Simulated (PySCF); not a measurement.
# Multinuclear NMR of 3-methylpyridine

Molfile (atoms numbered from 1):
```
C6H7N
     RDKit          3D

 14 14  0  0  0  0  0  0  0  0999 V2000
   -2.0741    0.1607    0.0214 C   0  0  0  0  0  0  0  0  0  0  0  0
   -0.5914   -0.0309   -0.0266 C   0  0  0  0  0  0  0  0  0  0  0  0
    0.2866    1.0158    0.2303 C   0  0  0  0  0  0  0  0  0  0  0  0
    1.6513    0.7844    0.1947 C   0  0  0  0  0  0  0  0  0  0  0  0
    2.0927   -0.4967   -0.0994 C   0  0  0  0  0  0  0  0  0  0  0  0
    1.2716   -1.5027   -0.3456 N   0  0  0  0  0  0  0  0  0  0  0  0
   -0.0277   -1.2720   -0.3098 C   0  0  0  0  0  0  0  0  0  0  0  0
   -2.5757   -0.5236   -0.6587 H   0  0  0  0  0  0  0  0  0  0  0  0
   -2.3408    1.1822   -0.2405 H   0  0  0  0  0  0  0  0  0  0  0  0
   -2.4402   -0.0366    1.0294 H   0  0  0  0  0  0  0  0  0  0  0  0
   -0.0982    2.0012    0.4551 H   0  0  0  0  0  0  0  0  0  0  0  0
    2.3548    1.5797    0.3890 H   0  0  0  0  0  0  0  0  0  0  0  0
    3.1477   -0.7336   -0.1424 H   0  0  0  0  0  0  0  0  0  0  0  0
   -0.6572   -2.1285   -0.5190 H   0  0  0  0  0  0  0  0  0  0  0  0
  1  2  1  0
  2  3  1  0
  3  4  2  0
  4  5  1  0
  5  6  2  0
  6  7  1  0
  7  2  2  0
  1  8  1  0
  1  9  1  0
  1 10  1  0
  3 11  1  0
  4 12  1  0
  5 13  1  0
  7 14  1  0
M  END
```

- coordinates at the GFN2-xTB level
- GIAO PBE0/pcSseg-1 shieldings
- J couplings at B3LYP/pcJ-1 (spin–dipole term only in couplings to heteroatoms)
- program: PySCF
- gas phase, one averaged value for each set of equivalent atoms, no relativistic terms, one computed conformer

**Question.** What are the 15N shifts?

**Answer.** 
```tsv
atoms	environment	σ (ppm)	δ (ppm)
N6	pyridine-type ring nitrogen	-94.4	-61.1
```

Shieldings were converted by a linear fit to measured shifts: 15N: δ = -148.07 − 0.921σ (rms 6.3 ppm, 71 shifts vs CH3NO2, solution or neat liquid). A few per cent of atoms miss by over 2 rms, more outside the fitted compound classes. Couplings are scaled by factors fitted to measured values: 2J(H,H) × 0.95 (rms 1.3 Hz), 3J(H,H) × 0.92 (rms 0.5 Hz); all others are unscaled and can be 10–30 % off.

Couplings (the largest are listed; each averaged over equivalent pairs): 1J(N6,C7) = -1.3 Hz, 1J(C5,N6) = -1.2 Hz, 2J(N6,H13) = -11.8 Hz, 2J(N6,H14) = -11.7 Hz, 2J(C2,N6) = 2.4 Hz, 2J(C4,N6) = 2.4 Hz, 3J(C3,N6) = -3.7 Hz, 3J(N6,H12) = -1.3 Hz. Signs are for 15N, whose magnetogyric ratio is negative.

On a 600 MHz spectrometer 15N resonates near 60.8 MHz, so 1 ppm is 60.8 Hz.

Wall times with 14 atoms in the input: PBE0/pcSseg-1 NMR shielding, 16 s; B3LYP/pcJ-1 indirect spin-spin coupling, 44 s. They ran on one thread (processor not recorded). The times give a sense of scale, and aren't a controlled comparison.
